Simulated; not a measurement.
`C[O][Al]([SH])[Br]` + CH₄ → `[CH3][Al]([SH])[Br]` + CH₃OH at 500 K and 1 bar (formal exchange of groups at the Al–O bond).

Gas-phase electronic energies from the program, PBE0-D4/def2-TZVP geometries. CBS: MP2 limit from def2 TZ/QZ plus the TZ coupled-cluster correction, frozen cores. This one scheme is used for every species. For Br outer-core shells are correlated without core-valence functions, which leaves a few kJ/mol of doubt a bond. Scalar relativity is left out up to krypton. One conformer a species, not always the lowest.

| species | CCSD(T)/CBS energy (Eh) | H − E (kJ/mol) | S (J/(mol·K)) |
| --- | --- | --- | --- |
| `C[O][Al]([SH])[Br]` | -3328.90419 | 188.5 | 453.6 |
| CH₄ | -40.46206 | 135.6 | 206.8 |
| `[CH3][Al]([SH])[Br]` | -3253.69870 | 166.2 | 428.2 |
| CH₃OH | -115.61712 | 157.0 | 265.4 |

H − E and S are ideal-gas, rigid-rotor, harmonic terms from PBE0-D4/def2-TZVP, for one conformer and one mirror image of each species. 1 Eh = 2625.50 kJ/mol, R = 8.31446 J/(mol·K).

Question: By hand: ΔE, ΔH, ΔS and ΔG.

Answer: ΔE = (-3253.69870) + (-115.61712) − (-3328.90419) − (-40.46206) = 0.05043 Eh = 132.4 kJ/mol. Δ(H − E) = 166.2 + 157.0 − 188.5 − 135.6 = -0.9, so ΔH = 131.5 kJ/mol. ΔS = 428.2 + 265.4 − 453.6 − 206.8 = 33.2 J/(mol·K). ΔG = 131.5 − 500 × (33.2)/1000 = 114.9 kJ/mol.

Question: By hand: the equilibrium constant, and the temperature at which ΔG would vanish if ΔH and ΔS stayed fixed.

Answer: log₁₀ K = −ΔG/(RT ln 10) = -12.0. ΔG = 0 at ΔH/ΔS = 3961 K, far beyond where these terms or the molecules hold.

ΔH outweighs TΔS. A doubt of 5 kJ/mol in ΔE shifts log₁₀ K by 0.5 here. Other conformers and mirror images would add mixing entropy, several J/(mol·K) or more a flexible species. Modes under 60 cm⁻¹, often nearly free rotors, make the harmonic entropy too high. These are equilibria of isolated gas molecules and say nothing of rates. Largest T1 diagnostic: 0.010 (customary marks: 0.02 for closed shells, 0.045 for open ones).

Wall-clock times of runs on species here (5 to 9 atoms): PBE0-D4/def2-TZVP relaxation (4 runs), 0.85 to 69 s each; PBE0-D4/def2-TZVP vibrational analysis (4 runs), 1.7 s to 2.3 min each. They ran on 2 to 4 threads (processor not recorded). The program was a development build.
